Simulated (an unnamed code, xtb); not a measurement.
# Two structures of C3H2NNa

We compare a, a singlet given by its coordinates, with b, a singlet given by its coordinates. Both are isolated molecules in the gas phase, relaxed with PBE0-D3(BJ)/def2-SVP.

a (Å):

```xyz
7

C     2.1309   -1.7801   -0.1700
C     1.0258   -1.1800   -0.6374
C     0.0174   -1.8254   -1.3802
N    -0.9772   -1.9979   -1.9897
Na   -0.6181    0.4585   -1.1347
H     2.3648   -2.8451   -0.3200
H     2.8765   -1.2148    0.4026
```

Close contacts (Å): C1–C2 1.34, C2–C3 1.41, C2–Na5 2.37, C3–N4 1.18, C3–Na5 2.38, N4–Na5 2.63, C1–H6 1.10, C1–H7 1.10.

b (Å):

```json
{"atom": "C", "x (Å)": "0.6839", "y (Å)": "-0.8520", "z (Å)": "0.2685"}
{"atom": "C", "x (Å)": "1.5866", "y (Å)": "-1.7094", "z (Å)": "-0.4414"}
{"atom": "C", "x (Å)": "1.1776", "y (Å)": "-2.0464", "z (Å)": "-1.6959"}
{"atom": "N", "x (Å)": "-0.1849", "y (Å)": "-0.1683", "z (Å)": "0.6442"}
{"atom": "Na", "x (Å)": "-0.8713", "y (Å)": "-0.8774", "z (Å)": "-1.7729"}
{"atom": "H", "x (Å)": "2.5075", "y (Å)": "-2.0101", "z (Å)": "0.0812"}
{"atom": "H", "x (Å)": "1.9051", "y (Å)": "-2.7065", "z (Å)": "-2.2007"}
```

Close contacts (Å): C1–C2 1.43, C1–N4 1.17, C1–Na5 2.57, C2–C3 1.36, C3–Na5 2.36, N4–Na5 2.61, C2–H6 1.10, C3–H7 1.10.

Runs give these differences E(b) − E(a): GFN2-xTB +1.71 kcal/mol; HF/STO-3G −9.96 kcal/mol (at GFN2-xTB geometries); r2SCAN-D4/def2-SVP +2.46 kcal/mol (at GFN2-xTB geometries).

Q: Estimate E(b) − E(a) at the level CCSD(T)/def2-SVP + ΔMP2/def2-TZVPP.

A: Too close to call at this level: CCSD(T)/def2-SVP + ΔMP2/def2-TZVPP gives E(b) − E(a) = +0.19 kcal/mol.

The same difference at several levels:

| level | geometry | E(b) − E(a) (kcal/mol) | departure from the last row (kcal/mol) | job, with rough time for the two |
| --- | --- | --- | --- | --- |
| GFN2-xTB | GFN2-xTB | +1.71 | +1.53 | optimisation |
| HF/STO-3G | GFN2-xTB | −9.96 | −10.14 | single point, 0.26 s |
| r2SCAN-D4/def2-SVP | GFN2-xTB | +2.46 | +2.27 | single point, 2.5 s |
| PBE0-D3(BJ)/def2-SVP | PBE0-D3(BJ)/def2-SVP | +0.43 | +0.24 | optimisation, 31 s |
| HF/def2-SVP | PBE0-D3(BJ)/def2-SVP | −3.97 | −4.16 | part of the CCSD(T) run |
| MP2/def2-SVP | PBE0-D3(BJ)/def2-SVP | +0.99 | +0.80 | part of the CCSD(T) run |
| CCSD(T)/def2-SVP | PBE0-D3(BJ)/def2-SVP | −0.27 | −0.46 | single point |
| CCSD(T)/def2-SVP + ΔMP2/def2-TZVPP | PBE0-D3(BJ)/def2-SVP | +0.19 |  | single point, 17 s |

The largest departure from CCSD(T)/def2-SVP + ΔMP2/def2-TZVPP is that of HF/STO-3G, 10.14 kcal/mol. The last row adds to CCSD(T) the change of the MP2 difference between the two basis sets, here +0.46 kcal/mol.

With harmonic frequencies from PBE0-D3(BJ)/def2-SVP (ideal gas, rigid rotor, one conformer each, 600 K, 1 atm): on the last row, ΔE + ΔZPE = +0.10, ΔH = −0.05, ΔG = +0.91 kcal/mol.

The correlated steps freeze 5 core orbitals; the last core shell of Na is correlated, in a basis made for valence electrons. Codes used: unnamed code, xtb 6.7.1; the last row on 1 thread of Intel(R) Xeon(R) 6975P-C (Granite Rapids) on a shared host.
